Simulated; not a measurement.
Values are calculated unless marked as measured or tabulated.
All-electron atom: Md3+ in [Rn] 5f10.5 6d1.5 (fractional occupations, a model configuration). Code: a radial shooting solver on a logarithmic mesh with Libxc functionals. Model: scalar-relativistic Kohn-Sham, LDA (Slater exchange, Perdew-Wang correlation), spin-unpolarised, spherical densities, finite nucleus; Fermi nuclear charge, rms radius 5.89 fm (estimated from 0.836 A^(1/3) + 0.57 fm).

Radial electron density D(r) = 4 pi r^2 rho(r):

r (bohr),D(r) (e/bohr)
0.001951,74.67
0.002271,85.87
0.002644,97.66
0.003078,109.7
0.003583,121.4
0.004171,132.1
0.004856,141.0
0.005608,147.2
0.006529,150.6
0.007601,150.5
0.008849,147.1
0.0103,141.3
0.01199,135.1
0.01396,130.9
0.01625,131.7
0.01892,139.5
0.02203,154.5
0.02564,174.0
0.02985,192.6
0.03475,203.4
0.04046,201.8
0.0471,188.6
0.05483,171.5
0.06383,162.1
0.07431,168.2
0.08651,185.9
0.1007,199.6
0.1172,193.4
0.1365,166.9
0.1589,138.6
0.185,129.5
0.2153,140.6
0.2507,150.3
0.2919,137.4
0.3398,104.1
0.3955,71.78
0.4605,56.13
0.5361,53.87
0.6241,52.27
0.7207,45.47
0.839,35.24
0.9768,26.30
1.137,19.89
1.324,14.86
1.541,10.34
1.794,6.416
2.089,3.504
2.431,1.697
2.831,0.7409
3.295,0.2945
3.836,0.1041
4.466,0.03087
5.199,0.007136
6.053,0.001198
7.046,0.0001369

D(r) has 5 maxima, at r = 0.00702, 0.0368, 0.105, 0.251, 0.540 bohr, and minima at 0.0148, 0.0649, 0.181, 0.528 bohr, inside which lie 1.80, 10.67, 30.16, 64.33 electrons.

The calculation behind this took 0.14 s of wall time on one thread (processor not recorded).
